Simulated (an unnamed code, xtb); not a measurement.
# C4H10Si2: 6 structures ranked

6 gas-phase structures of C4H10Si2, from a drawn sample of its isomers (lower ones may exist). Each was relaxed with GFN2-xTB:

A. `[SiH3]/C=C\C=C/[SiH3]`, a singlet
B. `C=C([SiH3])/C=C\[SiH3]`, a singlet
C. `C=C([SiH3])/C=C/[SiH3]`, a singlet
D. `[SiH3]/C=C\C=C\[SiH3]`, a singlet
E. `[SiH3]/C=C/C=C/[SiH3]`, a singlet
F. `C=C([SiH3])C(=C)[SiH3]`, a singlet

Which do you expect lowest at r2SCAN-D4/def2-SVP, and how would the others follow?

Calculated order at r2SCAN-D4/def2-SVP: E (0.000), D (0.059), C (0.084), A (0.121), B (0.270), F (0.336) eV. Less than 1 kcal/mol parts D and C; C and A, so the order within those pairs means little.

Energies above the lowest of each column, in eV; the last columns are at B3LYP-D3(BJ)/def2-SVP geometries and were run for some of them only (a dash: not run or not comparable):

```csv
structure,GFN2-xTB,HF/STO-3G,r2SCAN-D4/def2-SVP,B3LYP-D3(BJ)/def2-SVP,CCSD(T)/def2-SVP + ΔMP2/def2-TZVPP
E,0.000,0.000,0.000,0.000,0.000
D,0.012,0.074,0.059,0.060,0.068
C,0.062,0.112,0.084,0.067,0.046
A,0.025,0.152,0.121,0.123,0.140
B,0.146,0.264,0.270,0.228,0.209
F,0.178,0.319,0.336,–,–
```

Every level run on E puts it lowest or level with the lowest. CCSD(T)/def2-SVP + ΔMP2/def2-TZVPP orders those it was run on as E (0.000), C (0.046), D (0.068), A (0.140), B (0.209) eV. Less than 1 kcal/mol parts C and D, so the order within that pair means little. Some further structures that were screened fall inside this span and aren't listed. Flexible structures stand in one conformer each, not always the lowest. Frequencies (GFN2-xTB) were run for A, B, C, D, E alone. ΔMP2 is the change of the MP2 energy from the smaller to the larger basis.

Over these structures GFN2-xTB departs from r2SCAN-D4/def2-SVP by 0.052 eV on average once a common shift is removed. The r2SCAN-D4/def2-SVP energy: about 1.6 s on a shared host (unnamed code).

Hardware for the timed runs behind this: 2 threads of Intel Xeon 6975P-C (Granite Rapids). The machines were shared with other jobs. The unnamed code was a development build.
